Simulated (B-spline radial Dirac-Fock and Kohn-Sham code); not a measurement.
## Scattering functions of No

System: the No atom, configuration 1s2 2s2 2p6 3s2 3p6 3d10 4s2 4p6 4d10 4f14 5s2 5p6 5d10 5f14 6s2 6p6 6d1 7s1 (not the ground configuration).

Model: Dirac-Fock orbitals of the configuration average with a finite nucleus. Program: a radial B-spline solver. f₀ is the Fourier transform of the spherical electron density, S the Waller-Hartree incoherent function, and s = sin θ/λ. The electron scattering factor follows from the Mott-Bethe formula f_e = 0.023934 Å⁻¹·(Z − f₀)/s².

```tsv
s (Å⁻¹)	f₀	S	f_e (Å)
0	102.000	0.000	–
0.08	98.390	4.110	13.499
0.1	96.866	5.467	12.288
0.12	95.220	6.848	11.269
0.15	92.570	8.936	10.031
0.18	89.756	10.973	9.045
0.21	86.837	12.899	8.229
0.26	81.903	15.842	7.115
0.31	77.086	18.556	6.205
0.37	71.687	21.648	5.300
0.45	65.322	25.541	4.335
0.54	59.282	29.592	3.506
0.65	53.231	34.148	2.763
0.78	47.491	39.046	2.144
0.94	41.907	44.389	1.628
1.13	36.685	49.984	1.224
1.36	31.586	55.746	0.911
1.63	26.592	60.979	0.679
1.96	21.644	65.803	0.501
2.36	17.409	70.596	0.364
2.84	14.422	75.567	0.260
3.42	12.298	80.488	0.184
4.12	10.212	84.815	0.129
```

f₀ starts at the number of electrons, 102, and has fallen to half at s ≈ 0.70 Å⁻¹. The sum of ⟨r²⟩ over the electrons is 102.2 bohr². It fixes the forward electron scattering factor, f_e(0) = (a₀/3)Σ⟨r²⟩ = 18.024 Å.

Values without a named source are computed, but for edge energies of neutral atoms, which are taken from tables.
